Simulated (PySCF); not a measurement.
C₃H₄O, SMILES C1C(=O)C1. Heavy atoms are numbered as in [O:1]=[C:2]1[CH2:3][CH2:4]1. Hydrogens are named by the atom that carries them.

Coordinates come from a B3LYP-D3(BJ)/def2-SVP optimisation.

Level of theory: r2SCAN/def2-TZVPD (PySCF).

Mulliken values depend strongly on the basis, most of all with diffuse functions as here. ESP charges are fitted to the potential on shells at 1.4 to 2.0 van der Waals radii. Atomic charges (e), one atom of each kind:

```
atom      Mulliken  meta-Löwdin    IAO  ESP fit
--------  --------  -----------  -----  -------
O1           -0.47        -0.36  -0.36    -0.45
C2            0.39         0.40   0.41     0.55
C3 (CH2)     -0.31        -0.31  -0.37    -0.42
H on C3       0.18         0.14   0.17     0.18
```
